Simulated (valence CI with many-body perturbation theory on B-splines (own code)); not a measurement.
## Hyperfine factors and g values of Mc⁹⁴⁺

Computed by valence CI with perturbative core correlation (CI+MBPT): three valence electrons over a frozen Dirac-Fock core [Ar], a basis of 7 s, 7 p, 8 d, 6 f, 4 g, 1 h functions for each j, with the one-electron correlation potential Σ1, the two-electron term Σ2, the three-electron term Σ3, Breit, model QED; selected CI, second order for the rest, scaled by the run's own slope (own B-spline code, finite nucleus).

The last digits are not significant, and no measured levels were compared; by estimate large intervals hold to a few tenths of a per cent, small ones and those within an open d or f shell to about a per cent. Excitations out of the core, of the other parity, are not computed and may begin above about 425 eV (a cautious bound); beyond it only levels of the ground parity were kept, without lifetimes. Only levels of the ground parity were solved; by the run's estimate the other parity begins above the list, which can be wrong where configurations are misplaced. The start configuration was taken from a lighter ion of the sequence.

A/g_I is the dipole constant over the nuclear g factor μ/I (μ in nuclear magnetons, uniformly magnetised nucleus), B/Q the quadrupole constant per barn. Both hold the static response of the core; the bare values leave it out. Large factors of s and p1/2 electrons are usually good to 5 to 10 %; those of open d and f shells near neutrality can be off by tens of per cent, and small factors of p3/2, d and f electrons come from cancelling terms and can be off by a factor of two or in sign, in half-filled shells by more. B is blank for J = 1/2, where it vanishes, and for nearly pure S terms. Energies count from the lowest level.

Levels are named by their leading jj configuration (3d3/2^4 stands for four electrons in 3d with j = 3/2), which in mixed levels can hold well under half, so a name can repeat and another be missing. Letters in brackets count levels of one name in rising energy.

| Level | E (eV) | g | A/g_I (MHz) | A/g_I bare | B/Q (MHz/b) | B/Q bare |
| --- | --- | --- | --- | --- | --- | --- |
| (3d3/2^3) J=3/2 | 0.00 | 0.751 | 547000 | 550000 | -436000 | -436000 |
| (3d3/2^2 3d5/2) J=5/2 [a] | 560.73 | 1.041 | 296000 | 301000 | -249000 | -249000 |
| (3d3/2^2 3d5/2) J=3/2 | 571.19 | 1.119 | 233000 | 239000 | -39600 | -39200 |
| (3d3/2^2 3d5/2) J=9/2 | 572.40 | 0.993 | 345000 | 350000 | 410000 | 405000 |
| (3d3/2^2 3d5/2) J=7/2 | 576.26 | 1.002 | 334000 | 339000 | 183000 | 181000 |
| (3d3/2^2 3d5/2) J=1/2 | 580.20 | 1.725 | -297000 | -286000 |  |  |
| (3d3/2^2 3d5/2) J=5/2 [b] | 625.78 | 1.161 | 198000 | 204000 | 698000 | 693000 |

Time and hardware: the run behind this took 12 s on one thread of Intel Xeon at 2.3 GHz. The host was shared with other jobs, which can slow a run.
